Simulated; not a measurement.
Results of a calculation; reference values are marked as such.
All-electron atom: neutral darmstadtium in [Rn] 5f14 6d9 7s1 (a chosen configuration; the ground configuration is not known).

Code: a radial shooting solver on a logarithmic mesh with Libxc functionals. Model: Dirac Kohn-Sham, relativistic LDA (MacDonald-Vosko exchange, VWN5 correlation), spin-unpolarised, spherical densities, finite nucleus; open shells are shared between the two j in proportion to 2j + 1; Fermi nuclear charge, rms radius 6.05 fm.

Energy parts (hartree):
total: -44902.1483
kinetic: 62387.4782
electron-nucleus: -122929.4028
Hartree: 16156.1133
exchange-correlation: -516.3370

Orbitals (lengths in bohr, moments of r in powers of bohr):
| orbital | occ. | eigenvalue (hartree) | <r> | <r^4> | small-component weight |
|---|---|---|---|---|---|
| 1s1/2 | 2 | -6635.280 | 0.01024 | 7.178e-08 | 1.95e-01 |
| 2s1/2 | 2 | -1336.345 | 0.04198 | 8.722e-06 | 4.79e-02 |
| 2p1/2 | 2 | -1300.864 | 0.03278 | 4.600e-06 | 4.84e-02 |
| 2p3/2 | 4 | -948.3529 | 0.04572 | 0.00001291 | 3.71e-02 |
| 3s1/2 | 2 | -356.2495 | 0.1108 | 0.0003124 | 1.68e-02 |
| 3p1/2 | 2 | -339.0657 | 0.1026 | 0.0002528 | 1.69e-02 |
| 3p3/2 | 4 | -254.0626 | 0.1257 | 0.0005318 | 1.35e-02 |
| 3d3/2 | 4 | -227.2505 | 0.1071 | 0.0003202 | 1.34e-02 |
| 3d5/2 | 6 | -212.2544 | 0.1135 | 0.0003879 | 1.27e-02 |
| 4s1/2 | 2 | -100.4180 | 0.2379 | 0.005884 | 6.52e-03 |
| 4p1/2 | 2 | -92.06191 | 0.2334 | 0.005684 | 6.45e-03 |
| 4p3/2 | 4 | -67.99973 | 0.2758 | 0.01081 | 5.14e-03 |
| 4d3/2 | 4 | -54.98449 | 0.2672 | 0.01028 | 4.92e-03 |
| 4d5/2 | 6 | -50.98995 | 0.2786 | 0.01203 | 4.65e-03 |
| 4f5/2 | 6 | -33.78700 | 0.2579 | 0.009985 | 4.31e-03 |
| 4f7/2 | 8 | -32.61538 | 0.2633 | 0.01074 | 4.19e-03 |
| 5s1/2 | 2 | -25.34557 | 0.4720 | 0.08652 | 2.45e-03 |
| 5p1/2 | 2 | -21.64680 | 0.4804 | 0.09509 | 2.34e-03 |
| 5p3/2 | 4 | -14.83058 | 0.5652 | 0.1815 | 1.81e-03 |
| 5d3/2 | 4 | -9.44142 | 0.6002 | 0.2455 | 1.57e-03 |
| 5d5/2 | 6 | -8.45917 | 0.6264 | 0.2913 | 1.46e-03 |
| 6s1/2 | 2 | -4.28244 | 0.9815 | 1.627 | 6.93e-04 |
| 6p1/2 | 2 | -2.99684 | 1.055 | 2.252 | 5.99e-04 |
| 5f5/2 | 6 | -2.14753 | 0.7446 | 0.7225 | 1.03e-03 |
| 5f7/2 | 8 | -1.95037 | 0.7633 | 0.8051 | 9.84e-04 |
| 6p3/2 | 4 | -1.66899 | 1.301 | 5.366 | 3.98e-04 |
| 7s1/2 | 1 | -0.30123 | 2.663 | 104.1 | 8.79e-05 |
| 6d3/2 | 3.6 | -0.27837 | 1.836 | 29.89 | 2.00e-04 |
| 6d5/2 | 5.4 | -0.18943 | 2.027 | 48.30 | 1.65e-04 |
| 7p1/2 | 0 | -0.09169 | 3.595 | 419.4 | 4.47e-05 |
| 7p3/2 | 0 | -0.02667 | 5.266 | 2292 | 1.90e-05 |

The highest occupied level is 6d5/2 at -5.155 eV. The electron density at the nucleus is 2.852e+07 e/bohr^3.

Cost: the calculation behind this took 0.25 s of wall time on one thread (processor not recorded).
